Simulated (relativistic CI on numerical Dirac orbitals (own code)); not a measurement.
# What each ingredient does to the levels of Mt X

Base calculation: Dirac-Coulomb-Breit CI, orbitals from a KLI potential per configuration, model QED, unscaled Slater integrals.

Configurations in the expansion (outside the closed core [Xe] 4f14 5d10): 5f¹⁴6s²6p⁶, 5f¹⁴6s²6p⁵6d, 5f¹³6s²6p⁶6d, 5f¹⁴6s²6p⁵6f, 5f¹³6s²6p⁶7s, 5f¹⁴6s²6p⁵7s, 5f¹⁴6s6p⁶6d, 5f¹³6s²6p⁶5g, 5f¹⁴6s²6p⁵6g, 5f¹³6s²6p⁶7p, 5f¹⁴6s²6p⁵7p. Double excitations out of closed p, d and f shells are left out; levels of such configurations are missing from the list, as are those of other unlisted configurations, and high levels can miss mixing partners.

The lowest level and the first level of each name with at least 55 % of one term (blank where a level has no safe partner in the second run):

```
            Level  Base (cm⁻¹)  Shift (cm⁻¹)
   5f¹⁴6s²6p⁶ ¹S0            0             0
5f¹⁴6s²6p⁵6d ³P°0       335949        -18258
5f¹⁴6s²6p⁵6d ³P°1       346549        -28857
5f¹⁴6s²6p⁵6d ³F°3       357245        -28451
5f¹⁴6s²6p⁵6d ³D°2       360114              
5f¹⁴6s²6p⁵6d ³F°4       377010        -48216
5f¹⁴6s²6p⁵6d ³D°3       397493        -48460
5f¹³6s²6p⁶6d ³P°2       438644       +163557
5f¹³6s²6p⁶6d ³H°6       474135       +137510
5f¹³6s²6p⁶6d ³P°1       475221       +126979
5f¹³6s²6p⁶6d ³H°4       482321              
5f¹⁴6s²6p⁵7s ³P°2       483345       +104959
5f¹³6s²6p⁶6d ³G°5       486605              
5f¹⁴6s²6p⁵7s ¹P°1       487599
```

At this charge transitions that keep the count of f electrons are usually good to a few per cent. Levels and lines within the n = 5 or 6 shells can be off by up to 10 % or somewhat more, and those that change n by about 2 %, since core polarisation is missing. Levels that differ in their count of f electrons can be misplaced by several ten thousand cm⁻¹, since the correlation energy of f electrons is missing or only estimated; rates across such gaps can be off by orders of magnitude.

(1) One thing was changed in a second run, which moved the levels as shown. Which?
A. QED terms removed
B. configuration mixing switched off
C. non-relativistic limit
D. Breit term removed
E. valence Slater integrals scaled by 0.9

Results:

(1) C. Non-relativistic limit. Without relativity the fine structure collapses and s electrons lose their extra binding.

LS names give the leading component of a level, which can be under half, so a name can repeat, a term be missing and a line seem to break the LS rules.

Timing: of two timed runs behind this, the shorter needed 1.5 s of wall time and the longer 2.2 s, on one thread of Intel Xeon Platinum 8375C (Ice Lake). The hosts were shared, so the times are rough.
